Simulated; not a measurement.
Species: Lr V. Configuration: [Rn] 5f13. Method: scalar-relativistic Kohn-Sham, r2SCAN, spin-unpolarised, spherical densities, finite nucleus; meta-GGA in the generalised Kohn-Sham scheme; Fermi nuclear charge, rms radius 5.95 fm (estimated from 0.836 A^(1/3) + 0.57 fm); computed with a radial shooting solver on a logarithmic mesh with Libxc functionals.

Unscreened Slater integrals over Kohn-Sham orbitals (hartree).

F0(5f,5f): 0.95655
F2(5f,5f): 0.47839
F4(5f,5f): 0.31421
F6(5f,5f): 0.23149
F0(5f,6p): 0.71991
F2(5f,6p): 0.30514
G2(5f,6p): 0.17898
G4(5f,6p): 0.13564
F0(5f,6s): 0.83802
G3(5f,6s): 0.24462
F0(5f,5d): 1.0856
F2(5f,5d): 0.53177
F4(5f,5d): 0.34854
G1(5f,5d): 0.64733
G3(5f,5d): 0.40252
G5(5f,5d): 0.28837
F0(6p,6p): 0.62545
F2(6p,6p): 0.34411
F0(6p,6s): 0.68422
G1(6p,6s): 0.41753
F0(6p,5d): 0.76264
F2(6p,5d): 0.25147
G1(6p,5d): 0.069625
G3(6p,5d): 0.067500
F0(6s,6s): 0.77383
F0(6s,5d): 0.91034
G2(6s,5d): 0.15601
F0(5d,5d): 1.2816
F2(5d,5d): 0.67727
F4(5d,5d): 0.46285

Derived for the open shells (J is the average intra-shell exchange parameter used in DFT+U). 5f: F4/F2 = 0.657, F6/F2 = 0.484, J = (286 F2 + 195 F4 + 250 F6)/6435 = 0.03978 hartree.

Run time: the calculation behind this took 0.18 s on one thread (processor not recorded).
